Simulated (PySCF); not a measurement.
## Spin-rotation constants: `NBB(Cl)C1CC1`, C$_{3}$H$_{8}$B$_{2}$ClN

Molfile (atoms numbered from 1):
```
C3H8B2ClN
     RDKit          3D

 15 15  0  0  0  0  0  0  0  0999 V2000
    2.9370    0.3497   -0.2166 N   0  0  0  0  0  0  0  0  0  0  0  0
    2.0034   -0.4368    0.4349 B   0  0  0  0  0  0  0  0  0  0  0  0
    0.4324   -0.6366   -0.1048 B   0  0  0  0  0  0  0  0  0  0  0  0
    0.0131   -1.9688   -1.1311 Cl  0  0  0  0  0  0  0  0  0  0  0  0
   -0.7450    0.3028    0.2988 C   0  0  0  0  0  0  0  0  0  0  0  0
   -1.8894    0.5835   -0.6629 C   0  0  0  0  0  0  0  0  0  0  0  0
   -2.1436   -0.2465    0.5363 C   0  0  0  0  0  0  0  0  0  0  0  0
    2.7528    0.8502   -1.0705 H   0  0  0  0  0  0  0  0  0  0  0  0
    3.8842    0.4790    0.1007 H   0  0  0  0  0  0  0  0  0  0  0  0
    2.3847   -0.9627    1.4207 H   0  0  0  0  0  0  0  0  0  0  0  0
   -0.4963    1.1450    0.9380 H   0  0  0  0  0  0  0  0  0  0  0  0
   -2.2769    1.5911   -0.6962 H   0  0  0  0  0  0  0  0  0  0  0  0
   -1.8610    0.0918   -1.6238 H   0  0  0  0  0  0  0  0  0  0  0  0
   -2.2899   -1.3075    0.4006 H   0  0  0  0  0  0  0  0  0  0  0  0
   -2.7099    0.1737    1.3540 H   0  0  0  0  0  0  0  0  0  0  0  0
  1  2  1  0
  2  3  1  0
  3  4  1  0
  3  5  1  0
  5  6  1  0
  6  7  1  0
  7  5  1  0
  1  8  1  0
  1  9  1  0
  2 10  1  0
  5 11  1  0
  6 12  1  0
  6 13  1  0
  7 14  1  0
  7 15  1  0
M  END
```

Level of theory: GIAO B3LYP/pcSseg-1 magnetisability, rotational g tensor and spin-rotation constants, non-relativistic, gas phase in PySCF 2.14.0. Geometry: GFN2-xTB.

Question: Give the nuclear spin-rotation constants along the inertial axes (H = +C I·J) beside the isotropic shieldings.

Answer: Rotational constants 2.8932, 1.4376, 1.0865 GHz. A star marks the isotopologue with that one atom substituted, in its own axes.
```csv
atom,isotope,Caa (kHz),Cbb (kHz),Ccc (kHz),mean (kHz),σ (ppm)
N1,14N,0.277,0.066,0.107,0.150,143.9
B2,11B,0.944,0.241,0.421,0.535,53.6
B3,11B,1.092,0.825,0.190,0.702,10.9
Cl4,35Cl,1.187,0.504,0.024,0.572,706.7
H8,1H,-0.292,-0.181,0.056,-0.139,27.7
H9,1H,0.124,-0.158,-0.106,-0.047,27.2
H10,1H,-0.190,-0.149,0.071,-0.089,26.4
H11,1H,-0.282,0.013,-0.123,-0.131,30.8
H12,1H,-0.266,-0.058,-0.081,-0.135,30.9
H13,1H,-0.297,-0.060,-0.065,-0.141,30.8
H14,1H,-0.274,-0.020,-0.104,-0.133,30.9
H15,1H,-0.208,-0.088,-0.079,-0.125,30.9
C5,13C*,0.608,0.155,0.133,0.299,165.8
C6,13C*,0.389,0.142,0.211,0.247,167.9
```
For the geometry as given, no vibrational averaging.

Question: How do the rotational constants and the g tensor change when H8, H9, H10, H11, H12, H13, H14, H15 are replaced by deuterium?

Answer: Constants 2.5615, 1.2238, 0.9590 GHz; g -0.0198, -0.0012, -0.0016, against -0.0221, -0.0014, -0.0017 before.

The PySCF run behind this (15 atoms in its input) took 40 s (wall time) on one thread of Arm Neoverse N1, with a peak memory of 0.75 GiB. The host was shared with other jobs.
